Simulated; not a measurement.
Correlation energies from several functionals, in hartree. Species: Eu2+ [Xe] 4f7; Cn [Rn] 5f14 6d10 7s2; Bk4+ [Rn] 5f7; Zn [Ar] 3d10 4s2; Li+ [He]. All-electron calculation, non-relativistic Kohn-Sham, exchange-only PBE, spin-polarised, spherical densities, point nucleus. Program: a radial shooting solver on a logarithmic mesh with Libxc functionals. Every spin shell is full or empty, so the densities are truly spherical. Functionals are evaluated on that one density, not self-consistently.

functional     Eu2+       Cn     Bk4+       Zn        Li+
PW92        -6.1102  -12.201  -10.083  -2.6508   -0.13402
PBE         -3.4877  -7.4168  -6.0048  -1.3988  -0.043994
LYP         -3.2027  -6.2556  -5.1593  -1.4290  -0.047703
P86         -3.9363  -8.2911  -6.7295  -1.5934  -0.044514
OP (B88)    -3.1263  -6.1719  -5.0852  -1.3738  -0.060356
TPSS        -3.4888  -7.4120  -6.0021  -1.4032  -0.045125
r2SCAN      -3.5342  -7.4727  -6.0644  -1.4325  -0.040187
B95         -4.3093  -9.2825  -7.5363  -1.6738  -0.049834

Time and hardware: 5 timed runs behind this needed 0.07 to 0.35 s of wall time each (median 0.24 s), on one thread (processor not recorded).
